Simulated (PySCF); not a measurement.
Compound: C3H6Se.
Numbering: `[CH2:1]1[CH2:2][Se:3][CH2:4]1` (hydrogens: H5, H6 on C1; H7, H8 on C2; H9, H10 on C4)

Theory: EOM-IP-CCSD/aug-cc-pVDZ in PySCF, restricted Hartree–Fock reference, 12 core orbitals frozen, non-relativistic, gas phase, PBE0-D3(BJ)/def2-SVP geometry.

The vertical ionisation energies are 8.11, 10.18, 11.33, 12.51, 12.77, 14.06, 15.18, 16.14 eV.

Problem. Which Hartree–Fock orbital leads each hole, and what is its Koopmans value −ε?

Solution. 
| leading hole (HF orbital) | Koopmans (eV) | EOM-IP-CCSD (eV) | change (eV) | one-hole share |
| --- | --- | --- | --- | --- |
| HOMO | 8.61 | 8.11 | -0.50 | 0.96 |
| HOMO-1 | 10.65 | 10.18 | -0.47 | 0.96 |
| HOMO-2 | 11.94 | 11.33 | -0.61 | 0.96 |
| HOMO-3 | 13.55 | 12.51 | -1.04 | 0.95 |
| HOMO-4 | 13.94 | 12.77 | -1.17 | 0.95 |
| HOMO-5 | 15.39 | 14.06 | -1.33 | 0.95 |
| HOMO-6 | 16.67 | 15.18 | -1.49 | 0.93 |
| HOMO-7 | 17.68 | 16.14 | -1.54 | 0.94 |

Problem. Does the order of the lines follow the orbital energies?

Solution. Yes, no two lines change places. The corrections run from -1.54 to -0.47 eV, with a mean of -1.02 eV over the 8 lines; no line lies above its Koopmans value.

Problem. At what kinetic energies would He II light (40.81 eV) eject these electrons?

Solution. 32.70 eV (HOMO), 30.63 eV (HOMO-1), 29.48 eV (HOMO-2), 28.30 eV (HOMO-3), 28.04 eV (HOMO-4), 26.75 eV (HOMO-5), 25.63 eV (HOMO-6), 24.67 eV (HOMO-7).

Problem. What total energy has the lowest final state, and which wavelength reaches it?

Solution. E(CCSD) + ionisation energy = -2517.52513 + 0.29814 = -2517.22699 Eh, at the geometry of the initial state. The threshold wavelength is 1239.84 eV nm/8.11 eV = 152.9 nm.

One root was sought for each valence orbital with −ε under 21 eV, eight at most, so deeper holes and satellites are missing; no vibrational structure.

Time and hardware: the PySCF run behind this (10 atoms in its input) took 3.2 min on one thread of Intel Xeon 6975P-C, with a peak memory of 2.9 GiB. The host was shared, so the time is rough.
